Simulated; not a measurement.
F2H3InOSi: structure from calculated spectroscopic constants

These gas-phase data were calculated for one isomer of F2H3InOSi at PBE0-D4/def2-SVP (harmonic, unscaled wavenumbers; equilibrium rotational constants with average atomic masses):

| Quantity | Value |
| --- | --- |
| rotational constants | 3.865, 0.9911, 0.9885 GHz |
| all wavenumbers above 1500 cm⁻¹ | 3899, 1805, 1802 |

Candidates:

(1) `O[Si](F)(F)[InH2]`, a singlet
(2) `[F][In]([F])[O][SiH3]`, a singlet
(3) `F[SiH](F)[O][InH2]`, a singlet

Question: Which structure fits?

Answer: Candidate (1). The band at 3899 cm⁻¹ lies where the O–H stretch is expected; (2), (3) have no mode between 3300 and 4000 cm⁻¹.

The same quantities for all candidates:

```tsv
	rotational constants (GHz)	wavenumbers above 1500 cm⁻¹	E above the lowest, PBE0-D4/def2-SVP (kcal/mol)
(1)	3.865, 0.9911, 0.9885	3899, 1805, 1802	10.6
(2)	4.577, 1.212, 0.969	2252, 2222, 2221	55.4
(3)	5.23, 0.8672, 0.8272	2336, 1872, 1854	0.0
```

Each candidate is one conformer. Atoms past krypton carry core potentials. Programs: an electronic-structure code.

Timing: 6 timed runs behind this (inputs of 8 atoms) needed 19 to 90 s of wall time each (median 54 s), on 2 threads of Arm Neoverse V2. Launch command: `dft run input.yaml --threads 2 --pin off --max-ram 5220MiB --events-out events.jsonl --progress --plain --runs-dir runs`. The hosts were shared, so the times are rough. The program was a development build.
